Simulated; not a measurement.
```yaml
crystal:
  periodic: [false, false, false]
  atoms:
    - {symbol: Sr, position_ang: [2.401327, 4.626731, -0.077077]}
    - {symbol: Sr, position_ang: [-5.682254, -0.097491, 0.006871]}
    - {symbol: Sr, position_ang: [5.671459, 0.115903, 0.177699]}
    - {symbol: Sr, position_ang: [3.182111, -4.746206, 0.090083]}
    - {symbol: Sr, position_ang: [-3.190734, 4.728155, -0.151027]}
    - {symbol: Sr, position_ang: [-2.383058, -4.626884, -0.041670]}
    - {symbol: Te, position_ang: [4.982728, 3.060513, 0.117288]}
    - {symbol: Te, position_ang: [-4.952010, -3.030403, -0.080952]}
    - {symbol: Te, position_ang: [-5.620785, 2.930188, 0.033265]}
    - {symbol: Te, position_ang: [5.588253, -2.910955, 0.191531]}
    - {symbol: Te, position_ang: [0.375645, -5.870024, -0.011592]}
    - {symbol: Te, position_ang: [-0.372693, 5.820464, -0.254440]}
basis:
  gaussian: {orbitals: STO-3G}
hamiltonian: {xc: hf}
scf: {omitted_lower_state_checks: [starts]}
output: {orbitals: {seedname: orbitals}}
```

```sh
$ dft run in.yaml --threads 6 --pin off --events-out ev --progress --plain --max-ram 7833MiB
```

**Question.** Does this run fit into the memory that it is given?

**Answer.** No. It has 294 basis functions, and the program plans for 9 GiB where 8 GiB are given.

Run time: the run behind this (12 atoms in its input) lasted 3.1 s of wall time on 6 threads of Intel Xeon at 2.7 GHz. The host was shared with other jobs. The program was a development build.
